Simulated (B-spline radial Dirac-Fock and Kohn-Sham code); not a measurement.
Scattering functions of U

System: the U atom, 1s2 2s2 2p6 3s2 3p6 3d10 4s2 4p6 4d10 4f14 5s2 5p6 5d10 5f3 6s2 6p6 6d1 7s2.

These are calculated numbers from a radial finite-basis atomic code; the model is Dirac-Fock orbitals of the configuration average with a finite nucleus. f₀ is the Fourier transform of the spherical electron density, S the Waller-Hartree incoherent function, and s = sin θ/λ. The electron scattering factor follows from the Mott-Bethe formula f_e = 0.023934 Å⁻¹·(Z − f₀)/s².

```tsv
s (Å⁻¹)	f₀	S	f_e (Å)	tabulated f₀	tabulated S
0	92.000	0.000	–	91.985	0.000
0.05	90.165	2.330	17.567	90.196	2.457
0.1	86.094	5.972	14.134	86.125	5.851
0.15	81.558	9.298	11.107	81.584	9.136
0.2	77.056	12.426	8.942	77.097	12.359
0.25	72.700	15.323	7.391	72.720	15.387
0.3	68.600	18.075	6.223	68.594	18.222
0.35	64.832	20.669	5.308	64.823	20.809
0.4	61.402	23.048	4.577	61.409	23.157
0.45	58.276	25.218	3.986	58.296	25.300
0.5	55.404	27.236	3.504	55.425	27.321
0.6	50.265	31.021	2.775	50.255	31.178
0.7	45.784	34.572	2.257	45.754	34.842
0.8	41.870	37.879	1.875	41.862	38.270
0.9	38.455	40.931	1.582	38.483	41.418
1	35.457	43.715	1.353	35.503	44.254
1.1	32.792	46.211	1.171	32.827	46.767
1.2	30.388	48.428	1.024	30.392	49.001
1.4	26.189	52.199	0.804	26.138	52.841
1.6	22.693	55.417	0.648	22.661	56.164
1.8	19.879	58.323	0.533	19.915	59.160
2	17.709	61.004	0.445	17.800	61.894
2.5	14.339	66.873	0.297	14.367	67.761
3	12.293	71.475	0.212	12.186	72.306
3.5	10.493	74.872	0.159	10.416	75.717
4	8.819	77.406	0.124	8.873	78.282
5	6.374	81.020	0.082	6.498	81.846
6	5.134	83.531	0.058	5.062	84.280
```

Tabulated f₀: the analytical fit of Waasmaier and Kirfel, Acta Cryst. A51, 416 (1995); tabulated S: Hubbell et al., J. Phys. Chem. Ref. Data 4, 471 (1975). These are calculations too.

f₀ starts at the number of electrons, 92, and has fallen to half at s ≈ 0.70 Å⁻¹. The sum of ⟨r²⟩ over the electrons is 109.3 bohr². It fixes the forward electron scattering factor, f_e(0) = (a₀/3)Σ⟨r²⟩ = 19.271 Å.
